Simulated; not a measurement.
Species: U VI. Configuration: [Rn] 5f1. Method: scalar-relativistic Kohn-Sham, PBEsol, spin-unpolarised, spherical densities, finite nucleus; Fermi nuclear charge, rms radius 5.8571 fm; computed with a radial shooting solver on a logarithmic mesh with Libxc functionals.

X-ray form factor f0, the Fourier transform of the density (f0(0) = 87):

sin(theta)/lambda (1/angstrom)  f0 (electrons)
0.05                                    86.209
0.1                                     83.973
0.15                                    80.651
0.2                                     76.702
0.25                                    72.556
0.3                                     68.524
0.4                                     61.354
0.5                                     55.400
0.6                                     50.303
0.8                                     41.862
1                                       35.362
1.25                                    29.155
1.5                                     24.266
2                                       17.613

Timing: the calculation behind this took 0.15 s of wall time on one thread (processor not recorded).
